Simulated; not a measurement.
Correlation energies from several functionals, in hartree. Species: Rf2+ [Rn] 5f14 7s2; He+ 1s1; Ca [Ar] 4s2; Tl48+ [Ar] 3d10 4s2 4p3. Method: non-relativistic Kohn-Sham, r2SCAN, spin-polarised, spherical densities, point nucleus; meta-GGA in the generalised Kohn-Sham scheme; computed with a radial shooting solver on a logarithmic mesh with Libxc functionals. Every spin shell is full or empty, so the densities are truly spherical. Functionals are evaluated on that one density, not self-consistently.

| functional | Rf2+ | He+ | Ca | Tl48+ |
|---|---|---|---|---|
| PW92 | -11.119 | -0.029449 | -1.5758 | -4.1464 |
| VWN5 | -11.162 | -0.029391 | -1.5828 | -4.1601 |
| Wigner | -5.5503 | 0 | -1.0187 | -1.7669 |
| Chachiyo | -11.010 | -0.029221 | -1.5484 | -4.1123 |
| PBE | -6.6952 | -0.0061511 | -0.77471 | -1.8884 |
| PBEsol | -7.4496 | -0.0084325 | -0.90035 | -2.1846 |
| LYP | -5.7068 | 0 | -0.83116 | -1.8590 |
| P86 | -7.4956 | 0.0023005 | -0.88953 | -2.4316 |
| AM05 | -10.537 | -0.025733 | -1.4323 | -3.8583 |
| TPSS | -6.6928 | 0 | -0.78014 | -1.8923 |
| revTPSS | -6.7401 | 0 | -0.79990 | -1.9053 |
| SCAN | -6.7647 | 0 | -0.77112 | -1.9232 |
| r2SCAN | -6.7666 | 0 | -0.77833 | -1.9334 |
| B95 | -8.3973 | 0 | -0.91184 | -2.7531 |

Run times: 4 timed runs behind this took 0.09 to 0.51 s of wall time each, on one thread (processor not recorded).
